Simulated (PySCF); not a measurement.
## How the method moves the HOMO and LUMO of `NBOC1CC1`

Species: C3H8BNO.
Cartesian coordinates in Å at the PBE0-D3(BJ)/def2-SVP level; atoms count from 1:
```xyz
14
C3H8BNO angstrom
N      2.1582   -0.2880   -0.2277
B      1.6013    0.9081    0.2462
O      0.2621    1.1909    0.1638
C     -0.6110    0.3017   -0.4419
C     -2.0007    0.2429    0.0863
C     -1.0654   -0.9170    0.3077
H      1.6099   -1.0444   -0.6148
H      3.1455   -0.4840   -0.1521
H      2.3056    1.7522    0.7498
H     -0.4734    0.2099   -1.5276
H     -2.8287    0.1321   -0.6182
H     -2.2081    0.8846    0.9462
H     -0.6654   -1.0492    1.3165
H     -1.2344   -1.8473   -0.2425
```

Basis pcSseg-1 throughout (PySCF), one geometry. The structure is a single PBE0-D3(BJ)/def2-SVP conformer in the gas phase; no vibrational or solvent corrections.

Problem. How do the orbital energies, the gap and the dipole change with the method?

Solution. 
| method | kind | HOMO (eV) | LUMO (eV) | gap (eV) | μ (D) | SCF cycles |
| --- | --- | --- | --- | --- | --- | --- |
| BLYP | GGA | -6.00 | 0.34 | 6.34 | 2.61 | 15 |
| OPBE | GGA | -6.11 | 0.43 | 6.54 | 2.60 | 14 |
| B97-D | GGA | -6.13 | 0.43 | 6.56 | 2.59 | 15 |
| PBE | GGA | -6.14 | 0.28 | 6.42 | 2.62 | 15 |
| KT3 | GGA | -6.22 | 0.21 | 6.43 | 2.53 | 15 |
| KT2 | GGA | -6.22 | 0.28 | 6.51 | 2.54 | 15 |
| BP86 | GGA | -6.25 | 0.31 | 6.56 | 2.62 | 15 |
| LDA | LDA | -6.31 | 0.09 | 6.40 | 2.71 | 15 |
| B97-2 | global hybrid | -7.28 | 1.20 | 8.48 | 2.61 | 13 |
| B3LYP | global hybrid | -7.30 | 0.89 | 8.19 | 2.62 | 13 |
| PBE0 | global hybrid | -7.55 | 1.20 | 8.75 | 2.63 | 14 |
| mPW1PW91 | global hybrid | -7.59 | 1.19 | 8.78 | 2.62 | 13 |
| BHandHLYP | global hybrid | -8.86 | 1.96 | 10.82 | 2.63 | 12 |
| CAM-B3LYP | range-separated hybrid | -8.95 | 2.09 | 11.05 | 2.65 | 13 |
| wB97X-D | range-separated hybrid | -9.46 | 3.05 | 12.52 | 2.63 | 13 |
| LC-wPBE | range-separated hybrid | -10.34 | 3.41 | 13.74 | 2.65 | 13 |
| HF | Hartree–Fock | -10.89 | 4.17 | 15.06 | 2.61 | 10 |

The HOMO spans 4.89 eV, from BLYP down to HF, and the gap runs from 6.34 eV (BLYP) to 15.06 eV (HF). Over the methods BLYP (0 %), OPBE (0 %), B97-D (0 %), PBE (0 %), KT3 (0 %), KT2 (0 %), BP86 (0 %), LDA (0 %), B97-2 (21 %), B3LYP (20 %), PBE0 (25 %), mPW1PW91 (25 %), BHandHLYP (50 %), HF (100 %), a straight line through the gap against the share of exact exchange rises by 0.86 eV for each 10 % (correlation coefficient 0.999). The dipole ranges from 2.53 D (KT3) to 2.71 D (LDA). This basis has no diffuse functions.

Run times: 17 timed runs behind this (inputs of 14 atoms) took 4.9 to 21 s of wall time each (median 15 s), on one thread of Arm Neoverse V1. Of these: HF/pcSseg-1 NMR shielding, 4.9 s; B3LYP/pcSseg-1 NMR shielding, 9.9 s; wB97X-D/pcSseg-1 NMR shielding, 13 s; B97-D/pcSseg-1 NMR shielding, 18 s; KT3/pcSseg-1 NMR shielding, 18 s; LC-wPBE/pcSseg-1 NMR shielding, 21 s. Each time covers all that its run computed. The hosts were shared, so the times are rough.
